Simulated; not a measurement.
He+, 1 electrons, occupied as 1s1.

Calculated with a radial shooting solver on a logarithmic mesh with Libxc functionals: scalar-relativistic Kohn-Sham, BLYP, spin-polarised, spherical densities, finite nucleus; open shells are filled with parallel spins first; Gaussian nuclear charge, rms radius 1.6755 fm.

Energy parts (eV):
total: -54.293
kinetic: 54.299
electron-nucleus: -108.707
Hartree: 16.874
exchange-correlation: -16.760

Orbitals (lengths in bohr, moments of r in powers of bohr):
orbital  occ.  eigenvalue (eV)  <1/r>
1s up       1         -41.8956  1.997

The highest occupied level is 1s up at -41.896 eV. The spin density at the nucleus is 2.620 e/bohr^3 (1s 2.620). Summed over all electrons, <r^2> = 0.7756 bohr^2, which gives a Langevin (diamagnetic) susceptibility term of -0.614 x 10^-6 cm^3/mol. Spin moment in Bohr magnetons: 1. The density falls to 0.001 e/bohr^3 at r = 1.99 bohr. The electron density at the nucleus is 2.62 e/bohr^3 (large components only).

Time and hardware: the calculation behind this needed 0.07 s of wall time on one thread of Arm Neoverse V2. The host was shared, so the time is rough.
